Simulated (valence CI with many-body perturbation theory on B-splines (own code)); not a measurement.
## Hs LVIII: magnetic and hyperfine properties of the levels

Calculated by valence CI with perturbative core correlation (CI+MBPT): five valence electrons over a frozen Dirac-Fock core [Kr] 4d10, radial functions for each j: 7 s, 7 p, 7 d, 7 f, 4 g, 2 h, with the one-electron correlation potential Σ1 (screened to all orders), the two-electron term Σ2, the three-electron term Σ3, Breit, model QED; selected single and double excitations, second order for the rest, scaled by the run's own slope (own B-spline code, finite nucleus).

The last digits are not significant, and no measured levels were compared; by estimate large intervals hold to a few tenths of a per cent, small ones and those within an open d or f shell to about a per cent. Among the levels kept, up to 950 cm⁻¹ of a level comes from second order outside the variational space, and about a tenth of that is noise between levels of different J, which matters for small intervals. Only levels of the ground parity were solved; by the run's estimate the other parity begins above the list, which can be wrong where configurations are misplaced. The start configuration was taken from a lighter ion of the sequence.

A/g_I is the dipole constant over the nuclear g factor μ/I (μ in nuclear magnetons, uniformly magnetised nucleus), B/Q the quadrupole constant per barn. Both hold the static response of the core; the bare values leave it out. Large factors of s and p1/2 electrons are usually good to 5 to 10 %; those of open d and f shells near neutrality can be off by tens of per cent, and small factors of p3/2, d and f electrons come from cancelling terms and can be off by a factor of two or in sign, in half-filled shells by more. B is blank for J = 1/2, where it vanishes, and for nearly pure S terms. Energies count from the lowest level.

Levels are named by their leading jj configuration (3d3/2^4 stands for four electrons in 3d with j = 3/2), which in mixed levels can hold well under half, so a name can repeat and another be missing. Letters in brackets count levels of one name in rising energy.

```csv
Level,E (cm⁻¹),g,A/g_I (MHz),A/g_I bare,B/Q (MHz/b),B/Q bare
(4f5/2^5) J=5/2,0,0.776,25600,24800,-26900,-24300
(4f5/2^4 4f7/2) J=7/2 [a],243830,0.985,17300,17600,-22300,-20300
(4f5/2^4 4f7/2) J=5/2 [a],257300,0.908,20900,20900,-16100,-14300
(4f5/2^4 4f7/2) J=3/2 [a],265700,0.830,25000,24900,-8170,-7120
(4f5/2^4 4f7/2) J=1/2,285650,-0.003,57300,52700,,
(4f5/2^4 4f7/2) J=15/2,290550,0.985,18300,18800,6670,5260
(4f5/2^4 4f7/2) J=9/2 [a],302120,0.999,17400,18000,-8430,-7830
(4f5/2^4 4f7/2) J=11/2 [a],315040,0.992,18000,18600,-105,-377
(4f5/2^4 4f7/2) J=13/2,321380,0.983,18400,18900,-928,-1270
(4f5/2^4 4f7/2) J=7/2 [b],340870,1.041,16000,16800,2080,1790
(4f5/2^4 4f7/2) J=9/2 [b],366110,1.046,16200,17100,18400,16400
(4f5/2^4 4f7/2) J=5/2 [b],383890,1.204,10100,11900,5240,4510
(4f5/2^4 4f7/2) J=11/2 [b],397520,1.070,15700,16800,36100,32100
(4f5/2^4 4f7/2) J=3/2 [b],405680,1.449,-272,2640,15700,13900
(4f5/2^4 4f7/2) J=7/2 [c],510060,1.217,10000,11900,40100,35600
(4f5/2^3 4f7/2^2) J=9/2 [a],519670,1.046,14500,15000,-17900,-16200
(4f5/2^3 4f7/2^2) J=5/2 [a],532040,0.918,20800,21000,-17600,-15800
(4f5/2^3 4f7/2^2) J=15/2 [a],540370,1.047,15900,16800,-3400,-3590
(4f5/2^3 4f7/2^2) J=7/2 [a],542550,1.072,13300,13900,-603,-533
(4f5/2^3 4f7/2^2) J=3/2 [a],545480,0.777,25700,25000,493,311
(4f5/2^3 4f7/2^2) J=11/2 [a],546800,1.045,15300,16000,-11900,-10800
(4f5/2^3 4f7/2^2) J=1/2 [a],548610,0.171,54900,52000,,
(4f5/2^3 4f7/2^2) J=13/2 [a],554300,1.043,15800,16600,-8260,-7690
(4f5/2^3 4f7/2^2) J=17/2 [a],557420,1.015,16800,17400,16400,14300
(4f5/2^3 4f7/2^2) J=5/2 [b],570310,1.168,9600,10800,1270,1240
(4f5/2^3 4f7/2^2) J=7/2 [b],579150,0.973,19100,19700,-2080,-1890
(4f5/2^3 4f7/2^2) J=9/2 [b],582610,1.078,14100,15000,14700,13000
(4f5/2^3 4f7/2^2) J=15/2 [b],589480,1.002,17200,17800,3310,2910
(4f5/2^3 4f7/2^2) J=21/2,591040,1.023,16900,17600,34300,30200
(4f5/2^3 4f7/2^2) J=19/2,591490,1.022,16700,17400,25800,22700
(4f5/2^3 4f7/2^2) J=3/2 [b],592790,1.598,-9390,-6350,10700,9450
(4f5/2^3 4f7/2^2) J=9/2 [c],594880,1.034,16200,16900,-413,-434
(4f5/2^3 4f7/2^2) J=17/2 [b],598540,0.994,17900,18500,-283,-236
(4f5/2^3 4f7/2^2) J=11/2 [b],600010,1.000,17800,18400,-1120,-1090
(4f5/2^3 4f7/2^2) J=13/2 [b],600610,0.999,18100,18700,794,644
(4f5/2^3 4f7/2^2) J=13/2 [c],607790,1.008,16900,17500,267,255
(4f5/2^3 4f7/2^2) J=9/2 [d],617520,1.039,16400,17300,2360,2000
(4f5/2^3 4f7/2^2) J=11/2 [c],617940,1.127,12400,13600,29100,25800
(4f5/2^3 4f7/2^2) J=5/2 [c],623990,0.849,23800,23700,12900,11400
(4f5/2^3 4f7/2^2) J=15/2 [c],633970,1.059,15200,16100,9790,8250
```

Timing: the run behind this took 6.2 min (wall time) on one thread of Intel Xeon at 2.3 GHz. The host was shared with other jobs, which can slow a run.
